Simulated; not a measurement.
The gradient vanishes at this geometry of SbF2Cl (point group C2v).

```xyz
4

Sb    -0.6154     0.0000     0.0000
F     -0.5511     0.0000     2.0081
F     -0.5511     0.0000    -2.0081
Cl     1.7174     0.0000     0.0000
```
Charge 0, spin multiplicity 1.

**Question.** Is this stationary point a minimum or a saddle point for PBE/def2-TZVP with def2 ECPs, restricted? Give the evidence from the Hessian.

**Answer.** First-order saddle, 173i cm⁻¹. Vibrational wavenumbers (cm⁻¹): 173i, 141, 183, 364, 504, 506. The lowest imaginary mode moves mainly F2, F3. Stepping along it and relaxing lowers the energy by 32.5 kcal/mol: the bonds are kept, in a shape that is pyramidal, angles summing to 289° (that point against this one: F–Sb 1.92 against 2.01 Å; sorted bond angles differing by up to 81°), and the point group is then Cs (minimum).
